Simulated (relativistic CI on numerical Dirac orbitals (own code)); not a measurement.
## Es18+: sensitivity of the levels to the model

Base calculation: Dirac-Coulomb-Breit CI, orbitals from a KLI potential per configuration, model QED (radiative potential, 1s self-energy scaled to tabulated hydrogen-like ionisation energies), unscaled Slater integrals.

Configuration list (outside the closed core [Xe] 4f14): 5d10.5f.6s2, 5d10.6s2.6p, 5d10.5f3, 5d10.5f2.6s, 5d10.5f.6s.6p, 5d10.6s.6p2, 5d10.5f2.6p, 5d10.5f.6s.6d, 5d10.6s2.5g, 5d10.6s2.6d, 5d9.5f2.6s2, 5d10.5f.6s.6f, 5d10.5f2.6d, 5d10.5f.6p2, 5d10.6p3, 5d10.5g.6p2, 5d10.6p2.6d, 5d10.5f.6d2, 5d10.6p.6d2, 5d10.5g.6d2, 5d10.6d3, 5d10.6s.6p.6d. Double excitations out of closed p, d and f shells are left out; levels of such configurations are missing from the list, as are those of other unlisted configurations, and high levels can miss mixing partners. Some configurations lack a partner that the ground configuration has and come out too high, among them 5d9.5f2.6s2.

Variants: (1) one mean potential for all configurations. Shifts of the energy above 5d10.5f.6s2 2F°_5/2, in cm⁻¹, for the lowest level and the first level of each name with at least 55 % of one term (blank where a level changes its place among those of its configuration and J or its character, or is not in the variant):

```tsv
Level	Base	Δ(1)
5d10.5f.6s2 2F°_5/2	0.0	0.0
5d10.5f.6s2 2F°_7/2	22667.4	+17.3
5d10.6s2.6p 2P°_1/2	50584.4	+930.1
5d10.5f2.6s 4H_7/2	172360.4	+1293.4
5d10.5f2.6s 4H_9/2	178851.0	+1292.4
5d10.5f2.6s 4F_3/2	182793.6	+1260.5
5d10.5f2.6s 4F_5/2	187620.9	+1238.5
5d10.5f2.6s 4H_11/2	194802.3	+1205.7
5d10.5f2.6s 4F_7/2	199043.7	+1181.0
5d10.5f2.6s 2H_9/2	207829.3	+1256.8
5d10.5f2.6s 4H_13/2	208532.0	+1153.3
5d10.5f2.6s 2G_7/2	209240.6	+1204.2
5d10.5f.6s.6p 4G_5/2	216178.7	-80.6
5d10.5f2.6s 4P_1/2	216312.8	+1283.6
5d10.5f2.6s 2H_11/2	224308.5	+1227.8
5d10.5f2.6s 2I_13/2	236556.3	+1167.7
5d10.5f2.6s 2F_7/2	237239.7	+1105.6
5d10.5f2.6s 2I_11/2	239889.3	+1162.4
5d10.5f2.6s 2P_1/2	243675.5	+1259.2
5d10.5f2.6s 2P_3/2	259482.5	+1132.9
5d10.5f2.6s 2S_1/2	282989.1	+1193.7
5d10.6s2.6p 2P°_3/2	294769.2	+1762.8
```

At this charge transitions that keep the count of f electrons are usually good to a few per cent. Terms inside the open d or f shell come out 10 to 20 % too wide with unscaled integrals. Levels that differ in their count of f electrons can be misplaced by several ten thousand cm⁻¹, since the correlation energy of f electrons is missing or only estimated; rates across such gaps can be off by orders of magnitude.

Ionisation energy from one configuration of each of the two ions, the ground ones as tabulated or assumed: base 355.686 eV. The NIST ASD value (theoretical) is 367 ± 19 eV.

LS names give the leading component of a level, which can be under half, so a name can repeat, a term be missing and a line seem to break the LS rules.

Cost: of two timed runs behind this, the shorter needed 1.3 s of wall time and the longer 5.5 s, on one thread of Intel Xeon Platinum 8259CL (Skylake/Cascade Lake). The hosts were shared with other jobs, which can slow a run.
